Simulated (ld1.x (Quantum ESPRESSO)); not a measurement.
**Pseudopotential generation for Re: PAW, LDA (PZ), scalar-relativistic.**

- Element: rhenium (Re)
- Generator: ld1.x (Quantum ESPRESSO) 7.5
- Type: PAW
- Functional: LDA (PZ)
- Relativity: scalar-relativistic
- Frozen core: [Kr] 4d10 4f14 5s2
- Valence charge: 13
- Reference configuration: 5p6 5d5 6s2 6p0
- Partial waves: 6s (bound): rcut 1.85, rcutus 2.10 bohr; 6s channel at 4 Ry: rcut 1.85, rcutus 2.10 bohr; 5p (bound): rcut 1.95, rcutus 2.05 bohr; 6p (bound, empty): rcut 1.95, rcutus 2.05 bohr; 5d (bound): rcut 1.45, rcutus 2.00 bohr; 5d channel at 0.9 Ry: rcut 1.45, rcutus 2.00 bohr
- Local potential: all-electron potential smoothed inside 1.75 bohr (lloc = -2)
- Core correction: Bessel-smoothed model core inside 1.75 bohr
- Augmentation charge: PSQ, inside the norm-conserving radii

All-electron outer shells of the reference configuration (LDA (PZ), scalar-relativistic, ld1.x):

| shell | level (eV) | outermost node (bohr) | outermost maximum (bohr) |
| --- | --- | --- | --- |
| 5s | -85.51 | 0.52 | 0.93 |
| 5p | -47.21 | 0.56 | 1.06 |
| 4f | -42.60 | – | 0.41 |
| 6s | -6.16 | 1.24 | 2.54 |
| 5d | -5.57 | 0.62 | 1.43 |
| 6p | -1.44 | 1.48 | 3.61 |

**Question.** Is a potential produced?

**Answer.** No. ld1.x (Quantum ESPRESSO) 7.5 stopped with "new_paw_hamiltonian: negative rho": the pseudo-density turned negative during the self-consistent test, most likely because a state had been found with a wrong node count and its wave set to zero before. Before that it printed "Warning: n=1, l=0 expected 0 nodes, found 1".

Run time: the run behind this lasted 0.54 s of wall time on one thread (processor not recorded).
